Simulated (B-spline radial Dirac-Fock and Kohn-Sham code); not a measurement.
**Photoemission from Po at 1360 eV, detector at θ = 54.7°, φ = 0°**

System: neutral polonium in the configuration [Xe] 4f14 5d10 6s2 6p4. Calculated with a radial atomic solver, using Dirac-Hartree-Slater photoionisation with a Latter tail; cross sections with all multipoles, angular parameters from the dipole term and its interference with E2. Thresholds are tabulated edges, those marked * orbital energies of the model. For linearly polarised light dσ/dΩ = σ/(4π) [1 + β P₂(cos θ) + (δ + γ cos²θ) sin θ cos φ], with θ from the polarisation vector and φ the angle between the beam and the projection of the electron momentum on the plane normal to the polarisation. The dipole factor is 1 + βP₂ and the non-dipole term is the rest of the bracket. Open shells are filled statistically over j.

The run's input, task.json:

```json
{"items": [{
  "Z": 84,
  "q": 0,
  "cfg": [[1, 0, 2], [2, 0, 2], [2, 1, 6], [3, 0, 2], [3, 1, 6], [3, 2, 10], [4, 0, 2], [4, 1, 6], [4, 2, 10], [4, 3, 14], [5, 0, 2], [5, 1, 6], [5, 2, 10], [6, 0, 2], [6, 1, 4]],
  "A": 209,
  "rrms": 5.5628,
  "do": "xps",
  "hv": [52.1, 54.6, 60.6, 73.0, 80, 200, 291.0, 300, 318.0, 369.0, 415.0, 486.0, 600, 647.0, 700.0, 791.0, 1000, 1130.0, 1360.0, 1400.0, 2170.0, 2240.0, 2450.0, 2460.0, 3690.0, 4000, 4260.0, 6180.0, 9251.7, 12000],
  "edges": {"K": 93105.0, "L1": 16939.0, "L2": 16244.0, "L3": 13814.0, "M1": 4149.0, "M2": 3854.0, "M3": 3302.0, "M4": 2798.0, "M5": 2683.0, "N1": 995.0, "N2": 851.0, "N3": 705.0, "N4": 500.0, "N5": 473.0, "N6": 184.0, "N7": 184.0, "O1": 177.0, "O2": 132.0, "O3": 104.0}
}]}
```

Launch: `python xray2_run.py task.json out`

| subshell | threshold (eV) | σ (kb) | β | γ | δ | dipole factor | non-dipole term | dσ/dΩ (kb/sr) |
| --- | --- | --- | --- | --- | --- | --- | --- | --- |
| 4s | 995.0 | 30.8 | 1.72 | 0.83 | 0.003 | 1.002 | +0.228 | 3.02 |
| 4p1/2 | 851.0 | 30.3 | 1.04 | 0.52 | 0.069 | 1.001 | +0.199 | 2.89 |
| 4p3/2 | 705.0 | 102 | 1.13 | 0.37 | 0.038 | 1.001 | +0.133 | 9.17 |
| 4d3/2 | 500.0 | 147 | 0.88 | 0.10 | 0.015 | 1.001 | +0.038 | 12.1 |
| 4d5/2 | 473.0 | 218 | 1.07 | 0.06 | 0.012 | 1.001 | +0.027 | 17.8 |
| 4f5/2 | 184.0 | 205 | 0.99 | 0.11 | 0.065 | 1.001 | +0.084 | 17.7 |
| 4f7/2 | 184.0 | 265 | 0.99 | 0.12 | 0.066 | 1.001 | +0.086 | 22.9 |
| 5s | 177.0 | 9.07 | 1.80 | 0.54 | 0.000 | 1.002 | +0.146 | 0.828 |
| 5p1/2 | 132.0 | 8.57 | 1.51 | 0.44 | 0.000 | 1.001 | +0.120 | 0.765 |
| 5p3/2 | 104.0 | 23.4 | 1.44 | 0.26 | 0.001 | 1.001 | +0.072 | 2.00 |
| 5d3/2 | 41.47* | 21.4 | 1.16 | 0.01 | 0.000 | 1.001 | +0.003 | 1.71 |
| 5d5/2 | 37.74* | 30.8 | 1.30 | -0.01 | 0.002 | 1.001 | -0.002 | 2.45 |
| 6s | 19.81* | 1.42 | 1.81 | 0.50 | 0.000 | 1.002 | +0.135 | 0.129 |
| 6p1/2 | 9.81* | 0.631 | 1.55 | 0.40 | -0.003 | 1.001 | +0.108 | 0.0557 |
| 6p3/2 | 7.07* | 1.40 | 1.48 | 0.24 | -0.001 | 1.001 | +0.064 | 0.119 |
